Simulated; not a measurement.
Basis sets compared for Co(GeMe3)(CO)4 (C₇H₉CoGeO₄). Total charge 0; singlet. Geometry r2SCAN-D4/def2-SVP. The program on 2 threads of AMD EPYC 7R13 on a shared host and a share (18 GiB) of an NVIDIA H100 80GB HBM3; times are rough, and most runs start from earlier orbitals.

```xyz
22

Co   -1.3595   -0.7634    0.7773
Ge    0.5589    0.3137   -0.3193
C     0.3804    2.2588   -0.1706
C     2.2126   -0.2659    0.5564
C     0.5973   -0.2020   -2.2088
H     1.2379    2.7383   -0.6709
H     0.3708    2.5738    0.8831
H    -0.5443    2.6071   -0.6538
H     2.2120    0.0110    1.6209
H     2.3412   -1.3550    0.4729
H     3.0701    0.2257    0.0681
H     0.6938   -1.2923   -2.3175
H    -0.3165    0.1270   -2.7251
H     1.4642    0.2755   -2.6946
C    -2.7449   -1.5424    1.5719
O    -3.6392   -2.0455    2.0854
C    -2.2413    0.1578   -0.4504
O    -2.8205    0.7548   -1.2480
C    -0.7190    0.1208    2.1706
O    -0.3072    0.6950    3.0810
C    -0.5007   -2.2205    0.2550
O     0.0536   -3.1725   -0.0835
```

Single mean-field runs in def2-TZVP are fitted with def2-universal-jkfit. The restricted singlet is unstable towards broken spin symmetry in Hartree–Fock (as tested in another run); at PBE-D4/def2-SVP, PBE-D4/def2-TZVP, PBE0-D4/def2-SVP, PBE0-D4/def2-TZVP this wasn't settled.

Binding counts from free atoms (Co quartet, Ge triplet, C triplet, H doublet, O triplet) in the same basis, without a counterpoise term.

```
           level  functions  energy (Eh)  HOMO (eV)  LUMO (eV)  binding per atom (eV)  wall time
 PBE-D4/def2-SVP        262   -4030.9670      -6.05      -1.94                   4.90      1.6 s
PBE0-D4/def2-SVP        262   -4030.9530      -7.31      -0.90                   4.63      2.4 s
```

Q: Estimate the rows for PBE-D4/def2-TZVP (with forces), PBE0-D4/def2-TZVP.

A: 
```tsv
level	functions	energy (Eh)	HOMO (eV)	LUMO (eV)	binding per atom (eV)	wall time
PBE-D4/def2-TZVP (with forces)	488	-4032.0857	-6.24	-2.16	4.81	2.5 s
PBE0-D4/def2-TZVP	488	-4032.0634	-7.43	-0.99	4.57	1.9 s
```
